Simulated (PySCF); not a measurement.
PySCF input (BP86/def2-TZVPD):

```python
from pyscf import gto, scf, dft

mol = gto.M(
    atom='''
    Na   -0.94533733   -0.37410491   -0.72509004
    O     1.15903644    0.34829250    0.88122968
    H     1.12641913    1.32881402    0.92615296
    ''',
    basis='def2-tzvpd',
    charge=0,
    spin=2,
    verbose=4,
)

mf = dft.UKS(mol, xc='bp86').density_fit(auxbasis='def2-universal-jkfit')
mf.grids.level = 3
mf.conv_tol = 1e-9
mf.max_cycle = 100
mf.max_memory = 1500
mf.kernel()
if not mf.converged:
    mf = mf.newton()
    mf.kernel(mf.make_rdm1())
for _ in range(2):
    mo, _, stable, _ = mf.stability(return_status=True)
    if stable:
        break
    mf.kernel(mf.make_rdm1(mo, mf.mo_occ))
mf.analyze()
```

Output:

```
PySCF version 2.14.0

[INPUT] verbose = 4
[INPUT] num. atoms = 3
[INPUT] num. electrons = 20
[INPUT] charge = 0
[INPUT] spin (= nelec alpha-beta = 2S) = 2
[INPUT] symmetry False subgroup None
[INPUT] Mole.unit = angstrom
[INPUT] Symbol           X                Y                Z      unit          X                Y                Z       unit  Magmom
[INPUT]  1 Na    -0.945337330000  -0.374104910000  -0.725090040000 AA   -1.786428649028  -0.706955821755  -1.370221591250 Bohr   0.0
[INPUT]  2 O      1.159036440000   0.348292500000   0.881229680000 AA    2.190261439991   0.658177436240   1.665282748038 Bohr   0.0
[INPUT]  3 H      1.126419130000   1.328814020000   0.926152960000 AA    2.128623657171   2.511094568282   1.750175443855 Bohr   0.0

nuclear repulsion = 23.1284861919284
number of shells = 32
number of NR pGTOs = 122
number of NR cGTOs = 84
basis = def2-tzvpd
ecp = {}

******** <class 'pyscf.df.df_jk.DFUKS'> ********
method = DFUKS
initial guess = minao
damping factor = 0
level_shift factor = 0
DIIS = <class 'pyscf.scf.diis.CDIIS'>
diis_start_cycle = 1
diis_space = 8
diis_damp = 0
SCF conv_tol = 1e-09
SCF conv_tol_grad = None
SCF max_cycles = 100
direct_scf = False
number electrons alpha = 11  beta = 9
XC library pyscf.dft.libxc version 7.1.2
    S. Lehtola, C. Steigemann, M. J. T. Oliveira, and M. A. L. Marques,  SoftwareX 7, 1–5 (2018)
XC functionals = bp86
    A. D. Becke,  Phys. Rev. A 38, 3098 (1988)
    J. P. Perdew,  Phys. Rev. B 33, 8822 (1986)
    J. P. Perdew,  Phys. Rev. B 34, 7406–7406 (1986)
radial grids:
    Treutler-Ahlrichs [JCP 102, 346 (1995); DOI:10.1063/1.469408] (M4) radial grids

becke partition: Becke, JCP 88, 2547 (1988); DOI:10.1063/1.454033
pruning grids: <function nwchem_prune>
grids dens level: 3
symmetrized grids: False
atomic radii adjust function: <function treutler_atomic_radii_adjust>
small_rho_cutoff = 0
Set gradient conv threshold to 3.16228e-05
tot grids = 41992
init E= -237.997533913849
  alpha nocc = 11  HOMO = -0.0990191680916155  LUMO = -0.0364170939075994
  beta  nocc = 9  HOMO = -0.383804624560552  LUMO = -0.378626303123901

WARN: HOMO -0.0990191680916155 >= LUMO -0.378626303123901

cycle= 1 E= -238.023348463624  delta_E= -0.0258  |g|= 0.272  |ddm|= 0.867
  alpha nocc = 11  HOMO = -0.102779529285414  LUMO = -0.0269866929282239
[...]
WARN: HOMO -0.105203256647691 >= LUMO -0.265579050748848

Extra cycle  E= -238.052130413337  delta_E= -2.96e-12  |g|= 4.06e-06  |ddm|= 8.77e-06
converged SCF energy = -238.052130413337  <S^2> = 2.0019563  2S+1 = 3.0013039
uhf_internal: lowest eigs of H = [0.01120787 0.13092411 0.14347507]
<class 'pyscf.df.df_jk.DFUKS'> wavefunction is stable in the internal stability analysis
**** SCF Summaries ****
Total Energy =                        -238.052130413337125
Nuclear Repulsion Energy =              23.128486191928417
One-electron Energy =                 -377.704697512948428
Two-electron Energy =                  116.524080907682901
Two-electron Coulomb Energy =          139.813211631262305
DFT Exchange-Correlation Energy =      -23.289130723579408
HOMO-LUMO gap [eV] =                    -4.364047641550609
**** MO energy ****
                             alpha | beta                alpha | beta
MO #1   energy= -37.9789666353859  | -37.978214584608   occ= 1 | 1
MO #2   energy= -18.8763310680319  | -18.8525339940108  occ= 1 | 1
MO #3   energy= -2.07247292529674  | -2.07072817200783  occ= 1 | 1
MO #4   energy= -1.04946311584546  | -1.0471444482257   occ= 1 | 1
MO #5   energy= -1.04941091751216  | -1.04708597349911  occ= 1 | 1
MO #6   energy= -1.04868264796529  | -1.04643097724189  occ= 1 | 1
MO #7   energy= -0.961340724274926 | -0.904133080831564 occ= 1 | 1
MO #8   energy= -0.458975935166592 | -0.436320532904119 occ= 1 | 1
MO #9   energy= -0.3953519964235   | -0.306304239571269 occ= 1 | 1
MO #10  energy= -0.330084273136251 | -0.265579050748848 occ= 1 | 0
MO #11  energy= -0.105203256647691 | -0.074665553650938 occ= 1 | 0
MO #12  energy= -0.0471045257157617 | -0.0301664252003065 occ= 0 | 0
MO #13  energy= -0.0346254023410426 | -0.012209771777374 occ= 0 | 0
MO #14  energy= -0.030047807468471 | -0.0106997007022024 occ= 0 | 0
MO #15  energy= 0.0118542836115462 | 0.0227756767554561 occ= 0 | 0
MO #16  energy= 0.0187846189391194 | 0.0300347816628156 occ= 0 | 0
MO #17  energy= 0.0199434864409558 | 0.0313128154120026 occ= 0 | 0
MO #18  energy= 0.0240237180060416 | 0.0391324284698038 occ= 0 | 0
MO #19  energy= 0.0282843117357329 | 0.0403984033346013 occ= 0 | 0
MO #20  energy= 0.0648889577122822 | 0.0758750041251792 occ= 0 | 0
MO #21  energy= 0.0705358056076958 | 0.0819071714781548 occ= 0 | 0
MO #22  energy= 0.104982745091666  | 0.113415881614068  occ= 0 | 0
MO #23  energy= 0.132918822570775  | 0.156753027862293  occ= 0 | 0
MO #24  energy= 0.136426885336251  | 0.15779071402372   occ= 0 | 0
MO #25  energy= 0.141313122112602  | 0.165509976152411  occ= 0 | 0
MO #26  energy= 0.151491368199959  | 0.175087370510961  occ= 0 | 0
MO #27  energy= 0.15799353017521   | 0.18237753431462   occ= 0 | 0
MO #28  energy= 0.166296508699389  | 0.19150536373411   occ= 0 | 0
MO #29  energy= 0.185314920676704  | 0.212582979681276  occ= 0 | 0
MO #30  energy= 0.190467644257553  | 0.213432618368408  occ= 0 | 0
MO #31  energy= 0.199874842823933  | 0.222679598668635  occ= 0 | 0
MO #32  energy= 0.23749664060513   | 0.250813158219726  occ= 0 | 0
MO #33  energy= 0.277580322906731  | 0.299258148633708  occ= 0 | 0
MO #34  energy= 0.290451065752598  | 0.309633863206921  occ= 0 | 0
MO #35  energy= 0.382820348043271  | 0.395310714911859  occ= 0 | 0
MO #36  energy= 0.412340480123933  | 0.429011015790058  occ= 0 | 0
MO #37  energy= 0.418104373197669  | 0.432122415232029  occ= 0 | 0
MO #38  energy= 0.432861242081248  | 0.455564221329093  occ= 0 | 0
MO #39  energy= 0.501133416518606  | 0.509088305393853  occ= 0 | 0
MO #40  energy= 0.550500026793003  | 0.604139026051788  occ= 0 | 0
MO #41  energy= 0.60327596583258   | 0.611980154987087  occ= 0 | 0
MO #42  energy= 0.664047676180438  | 0.685428769611164  occ= 0 | 0
MO #43  energy= 0.720666677468735  | 0.739939443080729  occ= 0 | 0
MO #44  energy= 0.864698800303891  | 0.889697843900549  occ= 0 | 0
MO #45  energy= 0.987034933140292  | 1.00633236312322   occ= 0 | 0
MO #46  energy= 0.988766885550084  | 1.00811026983211   occ= 0 | 0
MO #47  energy= 1.00832460399512   | 1.0262297120892    occ= 0 | 0
MO #48  energy= 1.02190814766285   | 1.03963911125686   occ= 0 | 0
MO #49  energy= 1.07378285903394   | 1.09158843824118   occ= 0 | 0
MO #50  energy= 1.15257648974736   | 1.16896271348782   occ= 0 | 0
MO #51  energy= 1.15445714253948   | 1.17084407474621   occ= 0 | 0
MO #52  energy= 1.20921345682697   | 1.22310043348011   occ= 0 | 0
MO #53  energy= 1.41195054528183   | 1.44239082612412   occ= 0 | 0
MO #54  energy= 1.48981151904014   | 1.4931497595566    occ= 0 | 0
MO #55  energy= 1.5934984165441    | 1.63073893583982   occ= 0 | 0
MO #56  energy= 1.60854535496438   | 1.64575908999469   occ= 0 | 0
MO #57  energy= 1.63010324387025   | 1.6889191919424    occ= 0 | 0
MO #58  energy= 1.96180076927654   | 2.00106944767069   occ= 0 | 0
MO #59  energy= 2.03270927796344   | 2.03800937046145   occ= 0 | 0
MO #60  energy= 2.34614273683324   | 2.35572276070402   occ= 0 | 0
MO #61  energy= 2.50949798321454   | 2.60611222750733   occ= 0 | 0
MO #62  energy= 2.5940411157355    | 2.62867945174339   occ= 0 | 0
MO #63  energy= 2.69871624808346   | 2.72089005076274   occ= 0 | 0
MO #64  energy= 2.88386205974719   | 2.93041123591104   occ= 0 | 0
MO #65  energy= 3.46696758038558   | 3.47302917988705   occ= 0 | 0
MO #66  energy= 3.61737889944288   | 3.65019814819011   occ= 0 | 0
MO #67  energy= 4.90279473799312   | 4.95486325784598   occ= 0 | 0
MO #68  energy= 4.90453290897883   | 4.96452299310247   occ= 0 | 0
MO #69  energy= 4.91529458428188   | 4.99937261924708   occ= 0 | 0
MO #70  energy= 4.91616123455064   | 5.00348171932281   occ= 0 | 0
MO #71  energy= 5.18865259274953   | 5.25347119174871   occ= 0 | 0
MO #72  energy= 5.24483520577574   | 5.26216646646991   occ= 0 | 0
MO #73  energy= 5.54776814903966   | 5.55080051852469   occ= 0 | 0
MO #74  energy= 5.54828171138497   | 5.55131410317502   occ= 0 | 0
MO #75  energy= 5.55692508179225   | 5.55990581251763   occ= 0 | 0
MO #76  energy= 5.56357544337527   | 5.5665802832629    occ= 0 | 0
MO #77  energy= 5.58647401094064   | 5.58957243826918   occ= 0 | 0
MO #78  energy= 5.90923859528882   | 5.9575356342286    occ= 0 | 0
MO #79  energy= 6.12371351233812   | 6.22416910550472   occ= 0 | 0
MO #80  energy= 6.14894808909137   | 6.26645950262075   occ= 0 | 0
MO #81  energy= 6.20565897745008   | 6.30971412143538   occ= 0 | 0
MO #82  energy= 6.29177003459684   | 6.31160413761478   occ= 0 | 0
MO #83  energy= 6.75096922334824   | 6.7835580043815    occ= 0 | 0
MO #84  energy= 42.9544728678729   | 42.9867941857067   occ= 0 | 0

To work with the spin densities directly, `use mulliken_meta_spin()` only printing them here.

 ** Mulliken spin pop alpha/beta on meta-lowdin orthogonal AOs **
 ** Mulliken Spin Density (per AO)  **
spin_pop of  0 Na 1s       -0.00000
spin_pop of  0 Na 2s        0.00023
spin_pop of  0 Na 3s        0.94915
spin_pop of  0 Na 4s        0.00005
spin_pop of  0 Na 5s        0.00043
spin_pop of  0 Na 2px      -0.00009
spin_pop of  0 Na 2py      -0.00011
spin_pop of  0 Na 2pz      -0.00010
spin_pop of  0 Na 3px       0.00224
spin_pop of  0 Na 3py       0.00152
spin_pop of  0 Na 3pz       0.00105
spin_pop of  0 Na 4px       0.00013
spin_pop of  0 Na 4py       0.00004
spin_pop of  0 Na 4pz       0.00009
spin_pop of  0 Na 5px       0.00079
```
